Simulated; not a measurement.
A set of 12 reactions (group exchange), with CCSD(T)/CBS values in kJ/mol:

```csv
reaction,ΔE
`N[SiH2]O[SiH](N)Cl` + `FC[SiH3]` → `N[SiH2]C(F)[SiH3]` + `N[SiH](O)Cl`,133.0
`OCN[SiH3]` + `C[Si](F)(F)C=O` → `O=C[Si](F)(F)[SiH3]` + `CNCO`,142.7
`CC(O)[SiH3]` + `F[SiH3]` → `CC([SiH3])[SiH2]F` + H₂O,-108.7
`CC([SeH])[TeH]` + `CC(O)F` → `CC(O)(F)[SeH]` + `CC[TeH]`,4.0
`[NH2][AlH][CH]1CC1` + `CC(F)[SiH3]` → `C[CH]([SiH3])[AlH][NH2]` + `FC1CC1`,-8.9
`[F][SbH][SbH2]` + `C=COC` → `C=C[O][SbH][F]` + `[CH3][SbH2]`,-17.2
`[CH3][SbH][SiH3]` + CH₃OH → `[CH3][SbH][CH2]O` + SiH₄,62.6
`FB(F)[SeH]` + `O=CC[SiH3]` → `O=CC([SiH3])[SeH]` + `FBF`,88.4
`CN[SiH2]Cl` + `CCCCN` → `CN[SiH2]CN` + `CCCCl`,146.6
`[CH3][InH][CH2][SiH3]` + `CSS[SiH3]` → `CSS[SiH2][SiH3]` + `[CH3][InH][CH3]`,9.9
`[CH3][GaH][CH2]S` + `NB1CS1` → `[CH3][GaH][B]1CS1` + `NCS`,171.4
`CO[Si](N)(F)F` + `FCOCCCl` → `CO[Si](N)(F)Cl` + `FCCOCF`,76.1
```

Isolated molecules relaxed with PBE0-D4/def2-TZVP; ΔE leaves out vibrations. CBS: MP2 limit from def2 TZ/QZ plus the TZ coupled-cluster correction, frozen cores. This one scheme is used for every species. DFT in def2-TZVPP. B3LYP here is the variant with VWN-RPA as its local correlation; programs differ in this. def2 core potentials past Kr. For Ga, In, Sb, Se, Te outer-core shells are correlated without core-valence functions, which leaves a few kJ/mol of doubt a bond. Scalar relativity is left out up to krypton. One conformer a species, not always the lowest. Close contacts that the SMILES don't draw, and that count in the energies: S···Ga 2.67 Å in `[CH3][GaH][CH2]S`.

Problem. Give the mean, mean absolute and largest difference (level minus CCSD(T)/CBS, kJ/mol) for: PBE-D4, r2SCAN-D4, PBE0-D4, ωB97X-V, PBE, r2SCAN, B3LYP, SCS-MP2/def2-TZVPP, CCSD/def2-TZVPP, CCSD(T)/def2-TZVPP, MP2/def2-QZVPP, SCS-MP2/def2-QZVPP, HF/CBS(def2), MP2/CBS(def2). (Estimate.)

Solution. The program gave:
```csv
level,mean,mean absolute,largest
PBE-D4,-5.5,9.5,-20.8
r2SCAN-D4,-0.6,5.7,-11.8
PBE0-D4,-2.0,7.8,17.8
ωB97X-V,-1.3,4.7,11.7
PBE,-4.6,10.7,-21.3
r2SCAN,-0.3,6.0,-12.2
B3LYP,0.9,6.5,21.6
SCS-MP2/def2-TZVPP,1.8,4.0,6.7
CCSD/def2-TZVPP,1.0,2.1,7.5
CCSD(T)/def2-TZVPP,-0.4,1.6,5.2
MP2/def2-QZVPP,2.1,5.1,11.3
SCS-MP2/def2-QZVPP,2.1,4.1,7.3
HF/CBS(def2),7.7,9.8,26.9
MP2/CBS(def2),2.2,5.1,11.7
```

The largest T1 diagnostic in the set is 0.015, for `C=C[O][SbH][F]` (customary mark 0.02).

CCSD(T)/CBS is a level of theory with its own doubt, and the functionals carry their triple-zeta basis error, so these figures describe this set and don't rank the functionals.

Wall-clock times of runs on species here (3 to 16 atoms): PBE-D4/def2-TZVPP single point (48 runs), 0.25 to 11 s each on 2 to 4 threads, plus one NVIDIA H100 GPU for one of the runs; wB97X-V/def2-TZVPP single point (48 runs), 0.5 to 18 s each on 2 to 4 threads, plus one NVIDIA H100 GPU for one of the runs; MP2/def2-QZVPP single point (43 runs), 9.5 to 53 s each on 2 to 4 threads, plus one NVIDIA H100 GPU for one of the runs; CCSD(T)/def2-TZVPP single point (48 runs), 0.3 s to 20 min each on 2 to 4 threads, plus one NVIDIA H100 GPU for one of the runs. They ran on various AMD EPYC, Arm Neoverse and Intel Xeon processors (where recorded). Some hosts and some GPUs were shared with other jobs. The program was a development build.
